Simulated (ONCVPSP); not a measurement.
Logarithmic derivatives: Sn, ONCV

- Element: tin
- Generator: ONCVPSP 4.0.1
- Type: optimised norm-conserving Vanderbilt (ONCV)
- Functional: PBE
- Relativity: scalar-relativistic
- Frozen core: [Kr] 4d10
- Valence charge: 4
- Reference configuration: 5s2 5p2
- Partial waves: 5s: rc 2.00 bohr, ncon 4, nbas 7, qcut 3.1 1/bohr, 2 projectors, debl 1.2 Ha; 5p: rc 2.05 bohr, ncon 4, nbas 8, qcut 4.6 1/bohr, 2 projectors, debl 3.6 Ha; d scattering state at 0.35 Ha: rc 2.05 bohr, ncon 4, nbas 9, qcut 4 1/bohr, 3 projectors, debl 0.5 Ha
- Local potential: polynomial inside 1.35 bohr (lpopt 5, dvloc0 -1 Ha)
- Core correction: none

The phase is arctan(r·R′/R) of the radial function R(r), unwrapped; energies in Ha, scanned from -2 to 5 Ha. A pole is an energy at which the radial function vanishes at the test radius. The pseudo phase is shifted by a multiple of π to meet the all-electron one at the reference energy, and phase errors are pseudo minus all-electron; the curves can meet again beyond the range given. Levels narrower than the energy grid can be missing from the lists of poles.

Problem. For each channel, where are the poles, and over which energies does the pseudopotential scatter like the atom?

Solution.

| channel | radius (bohr) | reference energy (Ha) | poles, all-electron | poles, pseudo | unbroken range about the reference energy with phases within 0.05 rad | phase error 1 Ha above the reference energy (rad) |
| --- | --- | --- | --- | --- | --- | --- |
| s | 2.03 | -0.39 | 1.70 | 1.70 | below 3.6 | -0.000 |
| p | 2.08 | -0.14 | 2.40 | 2.31, 2.78 | below 2.7 | -0.006 |
| d | 2.08 | 0.35 | -0.79, 3.94 | -0.79, 3.92 | the whole range | +0.000 |

Note: ghosts flagged at negative energy: s at -70.0 eV, d at -25.6 eV; GHOST(+) flagged for p at 75.0 eV, d at 169.8 eV. A true bound ghost makes a file unfit for plane-wave use.

Phases in the d channel:

```csv
E (Ha),all-electron,pseudo
-1.98,1.199,1.198
-1.80,1.153,1.152
-1.62,1.081,1.079
-1.44,0.945,0.941
-1.26,0.567,0.557
-1.08,-0.688,-0.701
-0.90,-1.419,-1.421
-0.72,-1.637,-1.637
-0.54,-1.747,-1.748
-0.36,-1.827,-1.827
-0.18,-1.898,-1.898
0.00,-1.974,-1.974
0.18,-2.063,-2.063
0.36,-2.179,-2.179
0.54,-2.341,-2.341
0.72,-2.578,-2.578
0.90,-2.918,-2.918
1.08,-3.333,-3.333
1.26,-3.710,-3.710
1.44,-3.983,-3.982
1.62,-4.165,-4.165
1.80,-4.289,-4.289
1.98,-4.378,-4.378
2.16,-4.443,-4.443
2.34,-4.494,-4.494
2.52,-4.535,-4.535
2.70,-4.569,-4.569
2.88,-4.597,-4.597
3.06,-4.622,-4.622
3.24,-4.643,-4.644
3.42,-4.663,-4.663
3.60,-4.681,-4.682
3.78,-4.698,-4.699
3.96,-4.714,-4.716
4.14,-4.730,-4.732
4.32,-4.746,-4.749
4.50,-4.761,-4.766
4.68,-4.778,-4.785
4.86,-4.795,-4.806
```

The ONCVPSP run behind this took 4.4 s (wall time) on one thread (processor not recorded).
